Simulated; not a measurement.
Reactions of C4H6F2Si, SMILES `C=C[Si](F)(F)C=C`.

Isolated molecules relaxed with PBE0-D4/def2-TZVP; ΔE leaves out vibrations. CCSD(T)/CBS is the MP2 limit (def2-TZVPP, def2-QZVPP) plus CCSD(T) − MP2 in def2-TZVPP, frozen cores. This one scheme is used for every species, atoms too. For atomizations the MP2-based limit and the directly extrapolated one differ by several kJ/mol either way, and by 10 to 25 for some Ge, Se and Sn compounds, so smaller differences from it don't rank the levels. Open shells (•) are unrestricted, without spin–orbit coupling. Spin–orbit coupling would lower the free atoms: a little for C, F, Si. For Se outer-core shells are correlated without core-valence functions, so the limit isn't a true one: a few kJ/mol of doubt a bond, and 10 to 20 or more in all where bonds break to atoms. Scalar relativity is left out up to krypton. Each species was taken in one conformer, which may not be the lowest.

(1) Order these by ΔE at CCSD(T)/CBS, lowest first. (Best estimate.)
A. `C=C[Si](F)(F)C=C` + HCl → `C=C[Si](F)(F)Cl` + `C=C`
B. `C=C[Si](F)(F)C=C` → 4 C• + 2 F• + 6 H• + Si•
C. `C=C[Si](F)(F)C=C` + `O[Si](F)(F)F` → `C=CO[Si](F)(F)F` + `C=C[SiH](F)F`
D. `C=C[Si](F)(F)C=C` + `C1C[SiH2]1` → `C=CC1C[SiH2]1` + `C=C[SiH](F)F`
E. `C=C[Si](F)(F)C=C` + `O[SiH2][SeH]` → `C=C[Se][SiH2]O` + `C=C[SiH](F)F`
F. `C=C[Si](F)(F)C=C` + H–F → `C=C[Si](F)(F)F` + `C=C`
G. `C=C[Si](F)(F)C=C` + H₂ → `C=C[SiH](F)F` + `C=C`
H. `C=C[Si](F)(F)C=C` → `F[Si]F` + `C=CC=C`

Largest T1 diagnostic: 0.015, for `F[Si]F`.

Results:

(1) F (-146.8 kJ/mol), A (-94.8 kJ/mol), G (-8.0 kJ/mol), D (+30.4 kJ/mol), E (+47.2 kJ/mol), C (+83.7 kJ/mol), H (+169.1 kJ/mol), B (+5644.7 kJ/mol).

Wall-clock times of runs on species here (2 to 13 atoms): CCSD(T)/def2-QZVPP single point (5 runs), 0.15 to 9 s each on 2 threads, plus one NVIDIA H100 GPU for one of the runs; PBE0-D4/def2-TZVP vibrational analysis (14 runs), 0.15 s to 5.3 min each on 2 to 4 threads. They ran on various AMD EPYC, Arm Neoverse and Intel Xeon processors (where recorded). Some hosts and some GPUs were shared with other jobs. The program was a development build.
